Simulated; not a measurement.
`BC1(F)CC1` + `N=C=O` → `BN=C=O` + `FC1CC1` at 500 K and 1 bar (ligand exchange at a B–C bond).

Isolated molecules relaxed with PBE0-D4/def2-TZVP; ΔE leaves out vibrations. CCSD(T)/CBS adds triple-zeta CCSD(T) − MP2 to the extrapolated MP2 energy (def2 sets, frozen cores). This one scheme is used for every species. Each species was taken in one conformer, which may not be the lowest.

| species | CCSD(T)/CBS energy (Eh) | H − E (kJ/mol) | S (J/(mol·K)) |
| --- | --- | --- | --- |
| `BC1(F)CC1` | -242.29575 | 261.1 | 363.5 |
| `N=C=O` | -168.51995 | 77.7 | 264.2 |
| `BN=C=O` | -193.93341 | 118.9 | 321.3 |
| `FC1CC1` | -216.91305 | 223.6 | 314.4 |

H − E and S are ideal-gas, rigid-rotor, harmonic terms from PBE0-D4/def2-TZVP, for one conformer and one mirror image of each species. 1 Eh = 2625.50 kJ/mol, R = 8.31446 J/(mol·K).

Question: By hand: ΔE, ΔH, ΔS and ΔG.

Answer: ΔE = (-193.93341) + (-216.91305) − (-242.29575) − (-168.51995) = -0.03076 Eh = -80.8 kJ/mol. Δ(H − E) = 118.9 + 223.6 − 261.1 − 77.7 = 3.7, so ΔH = -77.1 kJ/mol. ΔS = 321.3 + 314.4 − 363.5 − 264.2 = 8.0 J/(mol·K). ΔG = -77.1 − 500 × (8.0)/1000 = -81.1 kJ/mol.

Question: By hand: the equilibrium constant, and the temperature at which ΔG would vanish if ΔH and ΔS stayed fixed.

Answer: log₁₀ K = −ΔG/(RT ln 10) = 8.5. ΔH and −TΔS have one sign here, so there is no such temperature.

The number of gas molecules stays the same, so ΔS is small and ΔH decides. A doubt of 5 kJ/mol in ΔE shifts log₁₀ K by 0.5 here. Other conformers and mirror images would add mixing entropy, several J/(mol·K) or more a flexible species. These are equilibria of isolated gas molecules and say nothing of rates. Largest T1 diagnostic: 0.018 (customary marks: 0.02 for closed shells, 0.045 for open ones).

ΔS is within the doubt of such terms, so its sign, and with it that verdict, could turn.

Wall-clock times of runs on species here (4 to 11 atoms): PBE0-D4/def2-TZVP relaxation (4 runs), 13 to 42 s each; PBE0-D4/def2-TZVP vibrational analysis (4 runs), 16 s to 1.8 min each. They ran on 2 to 4 threads of AMD EPYC 7R13 or Arm Neoverse V2 (where recorded). Some hosts were shared with other jobs. The program was a development build.
